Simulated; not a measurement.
Species: C4H10Zn (charge 0, singlet). SMILES: C[CH2][Zn][CH2]C
Structure (B3LYP-D3(BJ)/def2-TZVP minimum search):
```xyz
15

Zn    -0.3638    -0.1415    -0.0001
C     -0.3895    -0.0641     1.9702
C      0.9475     0.3107     2.6262
H     -0.7266    -1.0380     2.3391
H     -1.1645     0.6496     2.2674
H      0.8731     0.3374     3.7181
H      1.7367    -0.4028     2.3772
H      1.2958     1.2955     2.3057
C     -0.3290    -0.2155    -1.9705
C      0.9102     0.4121    -2.6254
H     -1.2354     0.2746    -2.3399
H     -0.4177    -1.2652    -2.2680
H      0.8742     0.3425    -3.7174
H      1.0095     1.4713    -2.3761
H      1.8322    -0.0785    -2.3044
```

Property: atomisation energy (electronic, to ground-state atoms), in eV. Cores are frozen in the correlated levels unless marked. UHF or UKS for open shells. No spin-orbit coupling. The frozen core is the preceding noble-gas configuration, with the filled d and f shells of earlier blocks. Non-relativistic. The coupled-cluster limit lacks core correlation, which all-electron functionals hold. CBS(X,Y): correlation extrapolated as X^-3; Hartree-Fock from the larger set.

```csv
level,program,atomisation energy (eV)
SVWN5/def2-TZVPD,unnamed code,63.07
```

**Question.** Predict the CCSD(T)/CBS(def2-TZVPPD,def2-QZVPPD) result.

**Answer.** 55.69 eV, so SVWN5/def2-TZVPD differs from it by 7.38 eV.
